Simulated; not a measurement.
**Molecular dynamics of Ca$_{16}$H$_{3}$C**

The input (input.yaml):

```yaml
crystal:
  lattice:
    - [7.891312, 0.0, 0.0]
    - [3.945656, 6.834076, 0.0]
    - [0.0, 0.0, 20.664844]
  atoms:
    - { symbol: Ca, position: [0.0, 0.0, 0.0483914] }
    - { symbol: Ca, position: [0.5, 0.0, 0.0483914] }
    - { symbol: Ca, position: [0.0, 0.5, 0.0483914] }
    - { symbol: Ca, position: [0.5, 0.5, 0.0483914] }
    - { symbol: Ca, position: [0.16690579, 0.16649741, 0.19844251] }
    - { symbol: Ca, position: [0.66771689, 0.1648843, 0.20034328] }
    - { symbol: Ca, position: [0.16527603, 0.667307, 0.20034631] }
    - { symbol: Ca, position: [0.66770857, 0.6673116, 0.20034423] }
    - { symbol: Ca, position: [-0.16207673, 0.33097194, 0.35344086] }
    - { symbol: Ca, position: [0.33191753, 0.330886, 0.35343517] }
    - { symbol: Ca, position: [-0.16608434, 0.83292102, 0.3601664] }
    - { symbol: Ca, position: [0.33182388, 0.83696341, 0.35343414] }
    - { symbol: Ca, position: [0.01291661, 0.01197769, 0.50995949] }
    - { symbol: Ca, position: [0.47621363, 0.01154465, 0.50992294] }
    - { symbol: Ca, position: [0.01332092, 0.47475109, 0.50997133] }
    - { symbol: Ca, position: [0.50078439, 0.49945067, 0.49766929] }
    - { symbol: C, position: [0.16786514, 0.16583895, 0.58835361] }
    - { symbol: H, position: [0.23724678, 0.01821054, 0.61121161] }
    - { symbol: H, position: [0.24641867, 0.23480127, 0.61127462] }
    - { symbol: H, position: [0.02067844, 0.24397081, 0.6115008] }
basis:
  ecutwfc: 420.0
kpoints:
  mp_grid: { grid: [2, 2, 1] }
hamiltonian:
  xc: pbe
scf:
  occupations: { method: fermi_dirac, width: 0.15 }
  lower_state_search: "off"
md:
  timestep: 0.75
  n_steps: 50
  ensemble: nvt_nose_hoover
  temperature: 700.0
  initial_velocities: maxwell_boltzmann
  seed: 645448
  nose_hoover: { tau: 100.0, chain_length: 3 }
  constraints: [{ sites: [0, 1, 2, 3] }]
```

Command:

```bash
$ dft run input.yaml --threads 2 --pin off --max-ram 5120MiB --backend cpu --events-out ev --progress --plain --runs-dir out
```

It starts from a relaxed structure.

Output, in part (step lines):

```
md step     0: t =     0.00 fs  T =   700.0 K  F+E_penalty+E_count = -29367.45280963 eV  E_kin = 1.447712 eV  conserved = -29366.00509764 eV  (9 SCF iters)
md step     1: t =     0.75 fs  T =   687.2 K  F+E_penalty+E_count = -29367.42536854 eV  E_kin = 1.421285 eV  conserved = -29366.00408422 eV  (7 SCF iters)
md step     2: t =     1.50 fs  T =   654.2 K  F+E_penalty+E_count = -29367.35556917 eV  E_kin = 1.353092 eV  conserved = -29366.00248138 eV  (7 SCF iters)
md step     3: t =     2.25 fs  T =   612.2 K  F+E_penalty+E_count = -29367.26719888 eV  E_kin = 1.266192 eV  conserved = -29366.00102406 eV  (7 SCF iters)
md step     4: t =     3.00 fs  T =   571.9 K  F+E_penalty+E_count = -29367.18277365 eV  E_kin = 1.182811 eV  conserved = -29366.00001009 eV  (7 SCF iters)
md step     5: t =     3.75 fs  T =   541.0 K  F+E_penalty+E_count = -29367.11832531 eV  E_kin = 1.118930 eV  conserved = -29365.99949339 eV  (4 SCF iters)
md step     6: t =     4.50 fs  T =   523.5 K  F+E_penalty+E_count = -29367.08207749 eV  E_kin = 1.082784 eV  conserved = -29365.99946903 eV  (4 SCF iters)
md step     7: t =     5.25 fs  T =   519.6 K  F+E_penalty+E_count = -29367.07435172 eV  E_kin = 1.074692 eV  conserved = -29365.99994100 eV  (4 SCF iters)
md step     8: t =     6.00 fs  T =   525.7 K  F+E_penalty+E_count = -29367.08772146 eV  E_kin = 1.087287 eV  conserved = -29366.00085301 eV  (4 SCF iters)
md step     9: t =     6.75 fs  T =   535.4 K  F+E_penalty+E_count = -29367.10851493 eV  E_kin = 1.107228 eV  conserved = -29366.00187556 eV  (4 SCF iters)
md step    10: t =     7.50 fs  T =   542.1 K  F+E_penalty+E_count = -29367.12262243 eV  E_kin = 1.121182 eV  conserved = -29366.00223106 eV  (7 SCF iters)
md step    11: t =     8.25 fs  T =   544.9 K  F+E_penalty+E_count = -29367.12713927 eV  E_kin = 1.126992 eV  conserved = -29366.00117056 eV  (4 SCF iters)
md step    12: t =     9.00 fs  T =   551.9 K  F+E_penalty+E_count = -29367.13955629 eV  E_kin = 1.141447 eV  conserved = -29365.99939646 eV  (4 SCF iters)
md step    13: t =     9.75 fs  T =   574.3 K  F+E_penalty+E_count = -29367.18546117 eV  E_kin = 1.187782 eV  conserved = -29365.99926441 eV  (4 SCF iters)
md step    14: t =    10.50 fs  T =   612.2 K  F+E_penalty+E_count = -29367.26576629 eV  E_kin = 1.266030 eV  conserved = -29366.00165964 eV  (4 SCF iters)
md step    15: t =    11.25 fs  T =   649.5 K  F+E_penalty+E_count = -29367.34543141 eV  E_kin = 1.343332 eV  conserved = -29366.00440178 eV  (4 SCF iters)
md step    16: t =    12.00 fs  T =   667.5 K  F+E_penalty+E_count = -29367.38322079 eV  E_kin = 1.380545 eV  conserved = -29366.00538521 eV  (4 SCF iters)
md step    17: t =    12.75 fs  T =   658.0 K  F+E_penalty+E_count = -29367.36228545 eV  E_kin = 1.360823 eV  conserved = -29366.00459049 eV  (4 SCF iters)
md step    18: t =    13.50 fs  T =   625.3 K  F+E_penalty+E_count = -29367.29264623 eV  E_kin = 1.293202 eV  conserved = -29366.00298612 eV  (4 SCF iters)
md step    19: t =    14.25 fs  T =   580.5 K  F+E_penalty+E_count = -29367.19789932 eV  E_kin = 1.200484 eV  conserved = -29366.00136265 eV  (4 SCF iters)
md step    20: t =    15.00 fs  T =   535.4 K  F+E_penalty+E_count = -29367.10301478 eV  E_kin = 1.107247 eV  conserved = -29366.00011211 eV  (7 SCF iters)
md step    21: t =    15.75 fs  T =   499.5 K  F+E_penalty+E_count = -29367.02769122 eV  E_kin = 1.033056 eV  conserved = -29365.99937749 eV  (4 SCF iters)
md step    22: t =    16.50 fs  T =   478.5 K  F+E_penalty+E_count = -29366.98362058 eV  E_kin = 0.989566 eV  conserved = -29365.99920451 eV  (4 SCF iters)
md step    23: t =    17.25 fs  T =   473.6 K  F+E_penalty+E_count = -29366.97350483 eV  E_kin = 0.979464 eV  conserved = -29365.99962348 eV  (4 SCF iters)
md step    24: t =    18.00 fs  T =   481.6 K  F+E_penalty+E_count = -29366.99068255 eV  E_kin = 0.996104 eV  conserved = -29366.00063131 eV  (4 SCF iters)
md step    25: t =    18.75 fs  T =   495.3 K  F+E_penalty+E_count = -29367.01974172 eV  E_kin = 1.024277 eV  conserved = -29366.00203456 eV  (4 SCF iters)
md step    26: t =    19.50 fs  T =   505.0 K  F+E_penalty+E_count = -29367.04046949 eV  E_kin = 1.044427 eV  conserved = -29366.00317720 eV  (4 SCF iters)
md step    27: t =    20.25 fs  T =   504.5 K  F+E_penalty+E_count = -29367.03858315 eV  E_kin = 1.043390 eV  conserved = -29366.00293148 eV  (4 SCF iters)
md step    28: t =    21.00 fs  T =   497.7 K  F+E_penalty+E_count = -29367.02169875 eV  E_kin = 1.029260 eV  conserved = -29366.00080911 eV  (4 SCF iters)
md step    29: t =    21.75 fs  T =   499.7 K  F+E_penalty+E_count = -29367.02318127 eV  E_kin = 1.033416 eV  conserved = -29365.99879983 eV  (4 SCF iters)
md step    30: t =    22.50 fs  T =   522.9 K  F+E_penalty+E_count = -29367.07150947 eV  E_kin = 1.081343 eV  conserved = -29365.99991634 eV  (7 SCF iters)
md step    31: t =    23.25 fs  T =   559.4 K  F+E_penalty+E_count = -29367.14971660 eV  E_kin = 1.156828 eV  conserved = -29366.00342847 eV  (5 SCF iters)
md step    32: t =    24.00 fs  T =   585.8 K  F+E_penalty+E_count = -29367.20583313 eV  E_kin = 1.211494 eV  conserved = -29366.00574432 eV  (4 SCF iters)
md step    33: t =    24.75 fs  T =   584.7 K  F+E_penalty+E_count = -29367.20243268 eV  E_kin = 1.209319 eV  conserved = -29366.00542688 eV  (4 SCF iters)
md step    34: t =    25.50 fs  T =   555.8 K  F+E_penalty+E_count = -29367.13981279 eV  E_kin = 1.149435 eV  conserved = -29366.00359951 eV  (5 SCF iters)
md step    35: t =    26.25 fs  T =   510.1 K  F+E_penalty+E_count = -29367.04254411 eV  E_kin = 1.055003 eV  conserved = -29366.00163900 eV  (4 SCF iters)
md step    36: t =    27.00 fs  T =   461.3 K  F+E_penalty+E_count = -29366.93938400 eV  E_kin = 0.954130 eV  conserved = -29366.00018309 eV  (5 SCF iters)
md step    37: t =    27.75 fs  T =   420.2 K  F+E_penalty+E_count = -29366.85267066 eV  E_kin = 0.869064 eV  conserved = -29365.99932685 eV  (4 SCF iters)
md step    38: t =    28.50 fs  T =   393.3 K  F+E_penalty+E_count = -29366.79594932 eV  E_kin = 0.813459 eV  conserved = -29365.99897909 eV  (3 SCF iters)
md step    39: t =    29.25 fs  T =   383.4 K  F+E_penalty+E_count = -29366.77482856 eV  E_kin = 0.793034 eV  conserved = -29365.99905833 eV  (3 SCF iters)
md step    40: t =    30.00 fs  T =   390.0 K  F+E_penalty+E_count = -29366.78803144 eV  E_kin = 0.806550 eV  conserved = -29365.99955919 eV  (7 SCF iters)
md step    41: t =    30.75 fs  T =   409.1 K  F+E_penalty+E_count = -29366.82760910 eV  E_kin = 0.846033 eV  conserved = -29366.00053823 eV  (4 SCF iters)
md step    42: t =    31.50 fs  T =   433.5 K  F+E_penalty+E_count = -29366.87855350 eV  E_kin = 0.896489 eV  conserved = -29366.00200157 eV  (4 SCF iters)
md step    43: t =    32.25 fs  T =   453.1 K  F+E_penalty+E_count = -29366.91963859 eV  E_kin = 0.937047 eV  conserved = -29366.00359569 eV  (4 SCF iters)
md step    44: t =    33.00 fs  T =   458.4 K  F+E_penalty+E_count = -29366.93004365 eV  E_kin = 0.948001 eV  conserved = -29366.00418405 eV  (4 SCF iters)
md step    45: t =    33.75 fs  T =   448.5 K  F+E_penalty+E_count = -29366.90655852 eV  E_kin = 0.927525 eV  conserved = -29366.00234602 eV  (5 SCF iters)
md step    46: t =    34.50 fs  T =   438.3 K  F+E_penalty+E_count = -29366.88099171 eV  E_kin = 0.906387 eV  conserved = -29365.99910269 eV  (5 SCF iters)
md step    47: t =    35.25 fs  T =   448.5 K  F+E_penalty+E_count = -29366.90073957 eV  E_kin = 0.927638 eV  conserved = -29365.99882606 eV  (4 SCF iters)
md step    48: t =    36.00 fs  T =   480.2 K  F+E_penalty+E_count = -29366.96884159 eV  E_kin = 0.993210 eV  conserved = -29366.00268290 eV  (4 SCF iters)
md step    49: t =    36.75 fs  T =   508.7 K  F+E_penalty+E_count = -29367.02963430 eV  E_kin = 1.052054 eV  conserved = -29366.00608345 eV  (4 SCF iters)
md step    50: t =    37.50 fs  T =   509.7 K  F+E_penalty+E_count = -29367.03015545 eV  E_kin = 1.054095 eV  conserved = -29366.00609507 eV  (7 SCF iters)
```

The run went to its last step. The conserved energy stayed within 0.31 meV per atom of its start (net change -0.05 meV per atom), so the integration is sound. The mean temperature of the second half is 32 % below the set value. A run of 0.037 ps of so small a system gives no equilibrium averages. Limits of this set-up: coarse k mesh, slab without dipole correction, odd electron count without spin.

Mean squared displacements from the first frame to the last: Ca 0.03 Å², C 0.16 Å², H 0.41 Å².

Last frame:

```xyz
20
Lattice="7.8913 0.0000 0.0000 3.9457 6.8341 0.0000 0.0000 0.0000 20.6648" Properties=species:S:1:pos:R:3
Ca 0.000 0.000 1.000
Ca 3.946 0.000 1.000
Ca 1.973 3.417 1.000
Ca 5.918 3.417 1.000
Ca 1.784 1.253 4.303
Ca 5.951 1.179 4.108
Ca 4.108 4.522 4.222
Ca 7.956 4.664 4.191
Ca -0.166 2.114 7.448
Ca 3.818 2.254 7.293
Ca 1.952 5.544 7.562
Ca 5.951 5.596 7.245
Ca -0.065 -0.176 10.777
Ca 3.783 0.116 10.529
Ca 1.931 3.183 10.407
Ca 5.847 3.405 10.314
C 1.972 0.733 12.162
H 1.738 -0.359 12.239
H 2.922 0.887 12.694
H 1.181 1.189 12.825
```

Time of the run: 10 min on 2 threads of Arm Neoverse V1, on a shared host, peak memory 1.9 GiB.
